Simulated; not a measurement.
**Worked example: GeH3F + CHF2I → GeH3I + CHF3**

Species: GeH3F (fluorogermane) `[F][GeH3]`, singlet; CHF2I (difluoroiodomethane) `FC(F)I`, singlet; GeH3I `[GeH3][I]`, singlet; CHF3 (trifluoromethane) `FC(F)F`, singlet. The partners trade F for I: Ge–F and C–I bonds give way to Ge–I and C–F.

Shapes, held fixed at every level: PBE0-D4/def2-TZVP. Programs: an electronic-structure code. The zero-point and thermal change to 298 K, harmonic and unscaled (PBE0-D4/def2-TZVP), is +3.3 kJ/mol.

At CCSD(T)/def2-TZVPP; 1 Eh = 2625.50 kJ/mol:

```
species   energy (Eh)
  GeH3F  -2177.169981
  CHF2I   -535.243658
  GeH3I  -2374.572634
   CHF3   -337.866770
```

Task: Work out ΔH(298 K) of the reaction at this level.

Result: 
1. Products less reactants: (-2374.572634) + (-337.866770) − [(-2177.169981) + (-535.243658)] = -0.025765 Eh = -67.6 kJ/mol.
2. With the thermal change: -67.6 + (+3.3) = -64.3 kJ/mol.

Other levels give -93.6 (CCSD/def2-SVP) to -57.2 kJ/mol (PBE-D4/def2-TZVPP). No measured value is set beside it here. For atoms past krypton def2 sets carry core potentials with scalar relativity. Relativity is left out for Ge. Outer-core shells of Ge, I are correlated in most correlated rows, in sets that cover them unevenly.

Timing: 28 timed runs behind this (inputs of 5 atoms) needed 0.5 to 48 s of wall time each (median 2.9 s), on 2 to 4 threads of Arm Neoverse V2 or Intel Xeon Platinum 8488C (where recorded). Some hosts were shared, so the times are rough. The program was a development build.
